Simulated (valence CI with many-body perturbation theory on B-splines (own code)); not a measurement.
The numbers below are computed, except where a source is named.
## From CI to CI+MBPT in Bh XXXVI

Level of theory: relativistic CI+MBPT: four valence electrons over a frozen Dirac-Fock core [Xe] 4f14, a basis of 9 s, 9 p, 10 d, 8 f, 5 g, 3 h, 1 i functions for each j, with the one-electron correlation potential Σ1 (screened to all orders), the two-electron term Σ2, the three-electron term Σ3, Breit, model QED; selected single and double excitations, second order for the rest (own B-spline code, finite nucleus).

No measured spectrum was set against this ion. As an estimate, large intervals hold to a few tenths of a per cent, small ones and those within an open d or f shell to about a per cent. The list stops below the first excitations out of the core. Only levels of the ground parity were solved; by the run's estimate the other parity begins above the list, which can be wrong where configurations are misplaced.

Each rung adds one term. CI alone is the Dirac-Coulomb CI over the frozen core; QED comes last and gives the full result, which names the levels. Energies are above (5d3/2^4) J=0 on the same rung, in eV.

Levels are named by their leading jj configuration (3d3/2^4 stands for four electrons in 3d with j = 3/2), which in mixed levels can hold well under half, so a name can repeat and another be missing. Letters in brackets count levels of one name in rising energy.

| Level | CI alone | Σ1 | Σ2 | Σ3 | Breit | QED | Full |
| --- | --- | --- | --- | --- | --- | --- | --- |
| (5d3/2^3 5d5/2) J=1 | 27.044 | +0.2385 | +0.1004 | +0.0405 | -0.4124 | +0.0658 | 27.076 |
| (5d3/2^3 5d5/2) J=4 | 31.302 | +0.2427 | -0.1638 | -0.0137 | -0.4626 | +0.0660 | 30.970 |
| (5d3/2^3 5d5/2) J=2 | 31.955 | +0.2453 | -0.0828 | -0.0094 | -0.4395 | +0.0672 | 31.736 |
| (5d3/2^3 5d5/2) J=3 | 32.979 | +0.2454 | -0.1883 | -0.0299 | -0.4410 | +0.0667 | 32.632 |
| (5d3/2^2 5d5/2^2) J=2 [a] | 56.784 | +0.4743 | +0.1612 | +0.0300 | -0.8185 | +0.1305 | 56.761 |
| (5d3/2^2 5d5/2^2) J=0 [a] | 56.777 | +0.4771 | +0.2931 | -0.0020 | -0.8117 | +0.1315 | 56.865 |
| (5d3/2^2 5d5/2^2) J=4 [a] | 58.191 | +0.4809 | +0.0274 | +0.0254 | -0.8641 | +0.1322 | 57.992 |
| (5d3/2^2 5d5/2^2) J=3 [a] | 58.505 | +0.4807 | +0.0239 | -0.0029 | -0.8456 | +0.1319 | 58.293 |
| (5d3/2^2 5d5/2^2) J=5 | 60.148 | +0.4819 | -0.1603 | -0.0090 | -0.8884 | +0.1315 | 59.703 |
| (5d3/2^2 5d5/2^2) J=6 | 61.447 | +0.4841 | -0.2749 | +0.0024 | -0.9225 | +0.1316 | 60.868 |
| (5d3/2^2 5d5/2^2) J=1 | 61.099 | +0.4825 | +0.0686 | -0.0263 | -0.8338 | +0.1322 | 60.922 |
| (5d3/2^2 5d5/2^2) J=3 [b] | 62.154 | +0.4799 | -0.0806 | -0.0376 | -0.8537 | +0.1312 | 61.793 |
| (5d3/2^2 5d5/2^2) J=4 [b] | 62.790 | +0.4835 | -0.1223 | -0.0820 | -0.8802 | +0.1323 | 62.321 |
| (5d3/2^2 5d5/2^2) J=2 [b] | 62.905 | +0.4824 | -0.0231 | -0.0464 | -0.8531 | +0.1320 | 62.597 |
| (5d3/2^2 5d5/2^2) J=2 [c] | 66.430 | +0.4813 | +0.1564 | -0.0814 | -0.8292 | +0.1320 | 66.289 |
| (5d3/2^2 5d5/2^2) J=4 [c] | 68.247 | +0.4845 | -0.2343 | -0.0932 | -0.8561 | +0.1326 | 67.680 |
| (5d3/2^2 5d5/2^2) J=2 [d] | 71.879 | +0.4883 | -0.1335 | -0.1608 | -0.8343 | +0.1333 | 71.372 |
| (5d3/2^2 5d5/2^2) J=0 [b] | 76.681 | +0.4938 | +0.0285 | -0.1981 | -0.8172 | +0.1349 | 76.323 |
| (5d3/2 5d5/2^3) J=4 [a] | 87.923 | +0.7163 | +0.2534 | -0.0131 | -1.2575 | +0.1973 | 87.819 |

The middle columns are the shifts that each term adds.

**Question.** How does the ionisation energy move along the ladder, and which term matters most?

**Answer.** CI alone 1195.3, + Σ1 1197.9, + Σ2 1199.8, + Σ3 1199.8, + Breit 1198.8, + QED 1198.9 eV. The largest step is Σ1, 2.6 eV. NIST lists 1197 ± 5 eV (theoretical).

The calculation behind this took 2 min of wall time on one thread of Arm Neoverse V2. The host was shared, so the time is rough.
